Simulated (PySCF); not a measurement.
C4H12AlNO (SMILES CC[O][Al]([NH2])[CH2]C), singlet, at a GFN2-xTB geometry (such geometries of metal compounds can be far from the true shape). Base run: CASSCF(2,4)/STO-3G in PySCF.

Here is a job for PySCF.
```python
from pyscf import gto, scf, mcscf
import numpy

mol = gto.Mole()
mol.atom = '''
    Al   -0.148549    0.167579    0.441940
    C    -0.689138   -1.307463    1.696224
    C    -1.468274   -0.821060    2.919857
    H     0.201344   -1.853750    2.029714
    H    -1.290857   -2.047233    1.154667
    H    -2.385423   -0.318386    2.619665
    H    -0.876630   -0.115324    3.499416
    H    -1.736015   -1.654341    3.571753
    O     0.662072   -0.290545   -0.921568
    C     1.306528   -0.533516   -2.131979
    C     1.064217    0.593251   -3.129616
    H     2.383757   -0.636980   -1.947172
    H     0.937373   -1.479866   -2.548494
    H     1.442431    1.529399   -2.725991
    H     1.566805    0.377516   -4.069146
    H    -0.003022    0.700481   -3.309528
    N    -0.516416    1.880480    0.779122
    H    -1.010948    2.234223    1.584375
    H    -0.259335    2.659464    0.187293
'''
mol.basis = 'sto-3g'
mol.charge = 0
mol.spin = 0
mol.verbose = 4
mol.build()

mf = scf.RHF(mol)
mf.kernel()
mc = mcscf.CASSCF(mf, 4, 2)
mc.fix_spin_(ss=0.0)
mc.kernel()
occ = numpy.linalg.eigvalsh(mc.fcisolver.make_rdm1(mc.ci, mc.ncas, mc.nelecas))[::-1]
ss = mc.fcisolver.spin_square(mc.ci, mc.ncas, mc.nelecas)[0]
print('natural occupations', occ.round(4), ' <S^2>', round(ss, 4))
```

Variants of this job, named by their change:

```json
[
 {"change": "base", "ΔE vs base (mEh)": "0.000", "natural occupations": "1.98 0.02 0.00 0.00", "<S^2> of the state": "0.00", "outcome": "converged"},
 {"change": "active space = 4 electrons, 5 orbitals", "ΔE vs base (mEh)": "-14.348", "natural occupations": "1.98 1.98 0.02 0.02 0.00", "<S^2> of the state": "0.00", "outcome": "converged"},
 {"change": "orbitals = fixed (CASCI); correction = SC-NEVPT2", "ΔE vs base (mEh)": "[?]", "natural occupations": "[?]", "<S^2> of the state": "0.00", "outcome": "converged"},
 {"change": "active space = 2 electrons, 3 orbitals", "ΔE vs base (mEh)": "0.001", "natural occupations": "1.98 0.02 0.00", "<S^2> of the state": "0.00", "outcome": "converged"},
 {"change": "solver = newton", "ΔE vs base (mEh)": "-0.110", "natural occupations": "1.98 0.02 0.00 0.00", "<S^2> of the state": "0.00", "outcome": "converged"},
 {"change": "state_average = 2 states", "ΔE vs base (mEh)": "[?]", "natural occupations": "-", "<S^2> of the state": "-", "outcome": "converged"},
 {"change": "conv_tol = 1e-5", "ΔE vs base (mEh)": "0.001", "natural occupations": "1.98 0.02 0.00 0.00", "<S^2> of the state": "0.00", "outcome": "converged"},
 {"change": "correction = SC-NEVPT2", "ΔE vs base (mEh)": "[?]", "natural occupations": "1.98 0.02 0.00 0.00", "<S^2> of the state": "0.00", "outcome": "converged"},
 {"change": "fix_spin_ = off", "ΔE vs base (mEh)": "0.000", "natural occupations": "1.98 0.02 0.00 0.00", "<S^2> of the state": "0.00", "outcome": "converged"},
 {"change": "active space = 6 electrons, 5 orbitals", "ΔE vs base (mEh)": "-", "natural occupations": "-", "<S^2> of the state": "-", "outcome": "not converged"},
 {"change": "active space = 4 electrons, 4 orbitals", "ΔE vs base (mEh)": "-13.529", "natural occupations": "1.98 1.98 0.02 0.02", "<S^2> of the state": "0.00", "outcome": "converged"}
]
```

Task: Some entries are withheld; supply them.

Result: 
- orbitals = fixed (CASCI); correction = SC-NEVPT2, ΔE vs base (mEh): -297.0
- orbitals = fixed (CASCI); correction = SC-NEVPT2, natural occupations: 2.00 0.00 0.00 0.00
- state_average = 2 states, ΔE vs base (mEh): 24.609
- correction = SC-NEVPT2, ΔE vs base (mEh): -298.3

Active orbitals are taken around the Fermi level unless the row says otherwise; CASSCF can end in different local minima, and two programs can end on different orbitals. State-averaged rows give the lowest state.
